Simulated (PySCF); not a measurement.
Isomers of C7H12Si2, one GFN2-xTB conformer each. Single-point energies are computed at PBE0/pcSseg-1 (PySCF, gas phase, no added dispersion term), electronic only.

Problem. Rank them by PBE0/pcSseg-1 energy, lowest first (kcal/mol).
A. `[CH:1]#[C:2][CH2:3][C@@H:4]1[CH2:5][SiH2:6][CH:7]=[C:8]1[SiH3:9]` with C2–C3–C4–C5 -65°, C3–C4–C5–Si6 -93°, C4–C5–Si6–C7 -20°, C5–Si6–C7–C8 11°, C3–C4–C8–C7 100°
B. `[SiH3:1][CH2:2][SiH2:3][c:4]1[cH:5][cH:6][cH:7][cH:8][cH:9]1` with Si1–C2–Si3–C4 -77°, C2–Si3–C4–C5 6°
C. `[CH:1]#[C:2][Si@@:3]1([SiH3:4])[CH2:5][CH2:6][CH2:7][C:8]1=[CH2:9]` with C2–Si3–C5–C6 88°, Si3–C5–C6–C7 41°, C5–C6–C7–C8 -47°, C6–C7–C8–C9 -150°

Solution. B (0.0), C (51.7), A (63.2).

As drawn, the lowest has an aromatic ring, which the highest lacks; the highest has a C≡C bond and a C=C bond outside aromatic rings, which the lowest lacks. GFN2-xTB itself gives, in the same order: 0.0, 58.0, 44.8. Both levels put the same isomer lowest; measured from each level's own lowest isomer, the values differ by up to 18.4 kcal/mol (C#CC[C@@H]1C[SiH2]C=C1[SiH3]: 44.8 against 63.2).

Problem. Which frontier levels, dipoles and rotational constants go with these structures?

Solution. 
```tsv
SMILES	HOMO (eV, PBE0/pcSseg-1)	LUMO (eV)	dipole (D)	A, B, C (MHz)
[SiH3]C[SiH2]c1ccccc1	-7.37	-0.58	0.65	2371, 617.0, 518.8
C#C[Si@@]1([SiH3])CCCC1=C	-7.37	-0.49	0.65	1247, 933.5, 819.6
C#CC[C@@H]1C[SiH2]C=C1[SiH3]	-7.50	-0.77	0.35	1288, 953.4, 593.4
```

Run times: 3 timed runs behind this (PBE0/pcSseg-1 NMR shielding; inputs of 21 atoms) needed 47 to 54 s of wall time each, on one thread of Arm Neoverse V2 or Intel Xeon Platinum 8488C. The hosts were shared, so the times are rough.
